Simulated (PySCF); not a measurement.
Choosing a molecule for a target property.

All species are isolated and taken at one optimised geometry, non-relativistic unless stated. Electronic properties by PySCF.

The conformers computed, where there is a choice (atom-mapped SMILES and torsion angles):
- `[CH3:1][CH2:2]/[CH:3]=[CH:4]/[C:5](=[O:6])[NH:7][CH3:8]`: C1–C2–C3–C4 117°, C3–C4–C5–O6 -2°, C4–C5–N7–C8 -179°
- `[CH2:1]=[N:2][C:3](=[O:4])[CH2:5][CH2:6][CH2:7][CH3:8]`: C1–N2–C3–O4 86°, N2–C3–C5–C6 169°, C3–C5–C6–C7 -73°, C5–C6–C7–C8 -179°
- `[CH3:1][CH:2]([CH3:3])[CH2:4][CH2:5][SiH3:6]`: C1–C2–C4–C5 65°, C2–C4–C5–Si6 174°
- `[NH2:1][C:2](=[O:3])[C:4]#[C:5][C:6]([Cl:7])([Cl:8])[Cl:9]`: H–N1–C2–O3 180°, H–N1–C2–O3 0°
- `[CH2:1]=[CH:2][C:3](=[O:4])[NH:5][CH:6]([CH3:7])[CH3:8]`: C1–C2–C3–O4 0°, C2–C3–N5–C6 -179°, C3–N5–C6–C7 118°
- `[CH2:1]=[CH:2][N:3]([CH3:4])[C:5](=[CH2:6])[O:7][CH3:8]`: C1–C2–N3–C4 7°, C2–N3–C5–C6 28°, N3–C5–O7–C8 -175°

**Question.** Wanted: smallest rotational constant below 0.8 GHz (GFN2-xTB) and HOMO energy below -8 eV (PBE0/def2-SVPD), at GFN2-xTB geometries. Which candidate meets both?
A. `CC/C=C/C(=O)NC`
B. `CCCCC(=O)N=C`
C. `CC(C)CC[SiH3]`
D. `NC(=O)C#CC(Cl)(Cl)Cl`

**Answer.** D. Computed values:
```
             species  smallest rotational constant  HOMO energy
NC(=O)C#CC(Cl)(Cl)Cl                     0.475 GHz     -8.33 eV
      CC/C=C/C(=O)NC                     0.745 GHz     -7.28 eV
        CCCCC(=O)N=C                     0.933 GHz     -7.40 eV
       CC(C)CC[SiH3]                     0.998 GHz     -8.22 eV
```

**Question.** Wanted: electronic spatial extent ⟨r²⟩ about the centre of nuclear charge above 1320 bohr² (PBE0/def2-SVPD) and HOMO–LUMO gap above 6.44 eV (PBE0/def2-SVPD), at GFN2-xTB geometries. Which candidate meets both?
A. `CC/C=C/C(=O)NC`
B. `CC(C)CC[SiH3]`
C. `C=NC(=O)CCCC`
D. `C=CN(C)C(=C)OC`
E. `C=CC(=O)NC(C)C`

**Answer.** A. Computed values:
```
       species  electronic spatial extent ⟨r²⟩ about the centre of nuclear charge  HOMO–LUMO gap
C=CN(C)C(=C)OC                                                         1171 bohr²        6.06 eV
 CC(C)CC[SiH3]                                                         1238 bohr²        8.72 eV
C=CC(=O)NC(C)C                                                         1288 bohr²        6.38 eV
  C=NC(=O)CCCC                                                         1350 bohr²        6.20 eV
CC/C=C/C(=O)NC                                                         1586 bohr²        6.51 eV
```

**Question.** Wanted: lowest singlet excitation between 4.5 eV and 5 eV (TDDFT PBE0/def2-SVPD) and static isotropic polarisability below 89 au (PBE0/def2-SVPD), at GFN2-xTB geometries. Which candidate meets both?
A. `C=NC(=O)CCCC`
B. `C=C(N(C)C=C)OC`
C. `N(C(C)C)C(C=C)=O`
D. `NC(=O)C#CC(Cl)(Cl)Cl`
E. `CC/C=C/C(NC)=O`

**Answer.** C. Computed values:
| species | lowest singlet excitation | static isotropic polarisability |
| --- | --- | --- |
| C=NC(=O)CCCC | 4.41 eV | 84.3 au |
| NC(=O)C#CC(Cl)(Cl)Cl | 4.56 eV | 105.3 au |
| N(C(C)C)C(C=C)=O | 4.66 eV | 87.3 au |
| CC/C=C/C(NC)=O | 4.80 eV | 89.8 au |
| C=C(N(C)C=C)OC | 5.27 eV | 92.1 au |

**Question.** Wanted: dipole moment below 3 D (PBE0/def2-SVPD) and lowest triplet excitation (Tamm–Dancoff) above 6 eV (TDA PBE0/def2-SVPD), at GFN2-xTB geometries. Which candidate meets both?
A. `C(CC[SiH3])(C)C`
B. `CC/C=C/C(=O)NC`
C. `C=CN(C)C(=C)OC`
D. `NC(=O)C#CC(Cl)(Cl)Cl`

**Answer.** A. Computed values:
```
             species  dipole moment  lowest triplet excitation (Tamm–Dancoff)
     C(CC[SiH3])(C)C         0.76 D                                   7.26 eV
      C=CN(C)C(=C)OC         1.65 D                                   3.78 eV
      CC/C=C/C(=O)NC         3.57 D                                   3.92 eV
NC(=O)C#CC(Cl)(Cl)Cl         3.78 D                                   4.15 eV
```

Run times: 6 timed runs behind this (TDDFT PBE0/def2-SVPD; inputs of 11 to 20 atoms) took 39 s to 2 min of wall time each (median 61 s), on one thread of various Arm Neoverse and Intel Xeon processors (where recorded). Some hosts were shared with other jobs.
